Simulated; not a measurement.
The numbers below are computed, except where a source is named.
Ionisation of neutral plutonium, [Rn] 5f6 7s2, to Pu+, [Rn] 5f6 7s1, under several functionals. Dirac Kohn-Sham, spin-unpolarised, spherical densities, finite nucleus; open shells are shared between the two j in proportion to 2j + 1; a radial shooting solver on a logarithmic mesh with Libxc functionals.

functional                                      E(Pu) (hartree)  Exc (hartree)  IE (eV)  -e(HOMO) (eV)  <r> HOMO (bohr)  IE error (eV)
exchange-only B88                                   -29665.8362      -494.2560    5.758          0.574            1.514         -0.267
BLYP                                                -29670.9826      -499.4521    6.301          1.266            1.494         +0.276
SOGGA                                               -29661.7379      -490.1413    6.252          1.426            1.486         +0.226
exchange-only PBE                                   -29663.7938      -492.1898    5.782          0.586            1.516         -0.243
BP86                                                -29672.5727      -501.0669    6.526          1.594            1.488         +0.500
LDA (Slater exchange, Perdew-Wang correlation)      -29654.9795      -483.3293    6.578          1.638            1.487         +0.552
AM05                                                -29655.6764      -484.0358    6.301          1.489            1.483         +0.276
XLYP                                                -29672.3840      -500.8654    6.320          1.287            1.495         +0.294
revPBE                                              -29670.1923      -498.6690    6.244          1.449            1.485         +0.219

NIST Atomic Spectra Database: 6.026 eV (measured). Closest: revPBE. The Delta-SCF values span 0.82 eV, the total energies 17.59 hartree. The highest occupied level is 5f7/2. Spin polarisation and multiplet splitting are left out, so open shells lie too high by an amount that depends on their filling. Sharing an open shell by 2j + 1 raises it above the true ground level by a part of the spin-orbit splitting, which enters the differences from NIST.

Beside tabulated values, note that spin-unpolarised runs miss the spin-polarisation part of the exchange energy of open shells.

Cost: 18 timed runs behind this took 0.15 to 0.3 s of wall time each (median 0.16 s), on one thread (processor not recorded).
